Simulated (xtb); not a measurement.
H₂B₃O₃, charge +1, singlet, at a GFN2-xTB geometry (a state made from the parent by changing its charge), atoms displaced at random by about 0.05 Å a coordinate. Base run: GFN2-xTB (xtb).

xtb was given this input:
```
$ xtb mol.xyz --gfn 2 --chrg 1 --opt --json

# file mol.xyz
8

B      0.81450632     0.88198320    -0.36294553
O      1.38551502    -0.11148393    -0.05546411
B      0.61039269    -1.15641064     0.32613581
O     -0.72192121    -0.97795458     0.33662114
B     -1.30274408     0.15915530     0.02510129
O     -0.43551328     1.28578643    -0.33005904
H      1.10463254    -2.07601306     0.58610510
H     -2.58183479     0.47735124     0.13200218
```

Each row names what was changed in the base input (with any setting that the change needs).

| change | ΔE vs base (mEh) | optimiser steps |
|---|---|---|
| base | 0.000 | 10 |
| alpb = water | ___ | 10 |
| alpb = benzene | ___ | 10 |
| opt level = crude | 0.041 | 7 |
| engine = inertial | 0.007 | - |
| opt level = lax | 0.004 | 9 |
| opt level = sloppy | 0.020 | 8 |
| opt level = extreme | -0.002 | 14 |
| opt level = tight | -0.002 | 12 |
| engine = lbfgs | -0.001 | - |

Problem. Complete the blanks.

Solution. 
- alpb = water, ΔE vs base (mEh): -84.316
- alpb = benzene, ΔE vs base (mEh): -69.327
